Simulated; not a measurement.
```yaml
crystal:
  periodic: [false, false, false]
  atoms:
    - {symbol: C, position_ang: [-0.858076, 1.710159, -0.093839]}
    - {symbol: N, position_ang: [-0.965601, 0.663037, 0.898691]}
    - {symbol: Al, position_ang: [-0.161134, -0.911599, 0.971766]}
    - {symbol: Si, position_ang: [1.394527, -1.531674, -0.819766]}
    - {symbol: H, position_ang: [-1.818562, 1.925231, -0.576794]}
    - {symbol: H, position_ang: [-0.482031, 2.648373, 0.330893]}
    - {symbol: H, position_ang: [-0.161358, 1.408268, -0.879340]}
    - {symbol: H, position_ang: [-1.605249, 0.913999, 1.639233]}
    - {symbol: H, position_ang: [-0.517100, -1.822857, 2.221986]}
    - {symbol: H, position_ang: [1.530777, -0.481626, -1.870297]}
    - {symbol: H, position_ang: [0.958805, -2.783156, -1.505844]}
    - {symbol: H, position_ang: [2.762001, -1.793356, -0.282688]}
basis:
  gaussian: {orbitals: cc-pVTZ-PP, fitting: {mean_field: cc-pVTZ-jkfit}, final_grid: {core_spheres: 20, valence_spheres: 16, degree: 47}}
total_charge: -1
magnetization: {spin_polarized: true, initial_magnetization: 1}
hamiltonian: {xc: {name: HF}}
scf: {lower_state_search: light}
output: {forces: true}
```

```sh
$ dft run in.yaml --threads 4 --pin off --events-out ev --progress --plain --max-ram 10444MiB
```

Output, abridged:

```
Functional definition: HF
Error: <dir> the basis set cc-pVTZ-PP has no functions for C
```

**Question.** Something in this input is off. What?

**Answer.** The basis set is misnamed or doesn't suit the job. The program refused the input.
